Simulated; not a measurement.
Calculated with an electronic-structure code (gas phase, PBE0-D4/def2-TZVP geometries, no zero-point term in ΔE). CCSD(T)/CBS adds triple-zeta CCSD(T) − MP2 to the extrapolated MP2 energy (def2 sets, frozen cores). Double bonds are as drawn, so ΔE can hold a change between cis and trans. Functionals use def2-TZVPP. B3LYP here is the variant with VWN-RPA as its local correlation; programs differ in this. HSE06 is defined as in plane-wave codes. One conformer a species, not always the lowest.

Reaction (formal exchange of groups at the Al–C bond): `N/C=[CH]/[AlH][F]` + `C=C(F)Cl` → `C=[C](Cl)[AlH][F]` + `N/C=C\F`

```
             level  ΔE (kJ/mol)  difference from CCSD(T)/CBS
            PBE-D4         33.2                         12.3
         revPBE-D4         31.2                         10.3
           BLYP-D4         27.2                          6.3
         r2SCAN-D4         36.7                         15.8
            B97M-V         35.6                         14.7
           PBE0-D4         32.3                         11.4
          B3LYP-D4         27.4                          6.5
        r2SCANh-D4         36.0                         15.1
        r2SCAN0-D4         34.8                         13.9
          HSE06-D4         32.4                         11.5
          BHLYP-D4         25.9                          5.0
      CAM-B3LYP-D4         28.6                          7.7
           ωB97X-V         28.4                          7.5
            B2PLYP         28.2                          7.3
          PBE-QIDH         31.2                         10.3
               PBE         34.1                         13.2
            revPBE         32.1                         11.2
              BLYP         28.8                          7.9
            r2SCAN         36.9                         16.0
              PBE0         33.1                         12.2
             B3LYP         28.9                          8.0
           r2SCAN0         35.0                         14.1
             HSE06         33.2                         12.3
             BHLYP         27.8                          6.9
         CAM-B3LYP         29.5                          8.6
           LC-ωPBE         31.7                         10.8
RPA@PBE/def2-TZVPP         21.5                          0.6
       HF/def2-SVP         27.0                          6.1
      MP2/def2-SVP         35.1                         14.2
     CCSD/def2-SVP         27.4                          6.5
     HF/def2-TZVPP         23.8                          2.9
    MP2/def2-TZVPP         28.5                          7.6
SCS-MP2/def2-TZVPP         24.8                          3.9
   CCSD/def2-TZVPP         22.7                          1.8
CCSD(T)/def2-TZVPP         23.4                          2.5
     HF/def2-QZVPP         22.6                          1.7
    MP2/def2-QZVPP         26.6                          5.7
SCS-MP2/def2-QZVPP         22.9                          2.0
      HF/CBS(def2)         22.5                          1.6
     MP2/CBS(def2)         25.9                          5.0
       CCSD(T)/CBS         20.9                            0
```

(1) What do rigid-rotor, harmonic-oscillator terms from PBE0-D4/def2-TZVP frequencies (298.15 K, 1 bar) make of the CCSD(T)/CBS value? (Estimate.)

Largest T1 diagnostic among the species: 0.013.

Results:

(1) Computed: ΔZPE = +0.5 kJ/mol, ΔH = +21.6 kJ/mol, ΔS = 3 J/(mol·K), ΔG = +20.6 kJ/mol.

At CCSD(T), def2-SVP lies +7.7 kJ/mol from the extrapolated value and def2-TZVPP +2.6 kJ/mol. Leaving LDA and LC-ωPBE aside and taking each functional with its dispersion term where it has one, the values spread over 10.8 kJ/mol, from BHLYP-D4 to r2SCAN-D4. LDA lies +7.3 kJ/mol from PBE without D4.

CCSD(T)/CBS has its own doubt, a few kJ/mol and more with outer-core shells, so smaller differences from it don't rank the levels.

Wall times of runs on species here (6 to 10 atoms): BLYP-D4/def2-TZVPP single point (4 runs), 1.6 to 3.5 s each; PBE-D4/def2-TZVPP single point (4 runs), 1.9 to 3.8 s each; CAM-B3LYP-D4/def2-TZVPP single point (4 runs), 2.1 to 5.5 s each; r2SCANh-D4/def2-TZVPP single point (4 runs), 3.2 to 8 s each; MP2/def2-QZVPP single point (4 runs), 11 to 33 s each; PBE0-D4/def2-TZVP vibrational analysis (4 runs), 64 s to 3.4 min each. They ran on 2 to 4 threads of Arm Neoverse V1 or Arm Neoverse V2 (where recorded). Some hosts were shared, so the times are rough. The program was a development build.
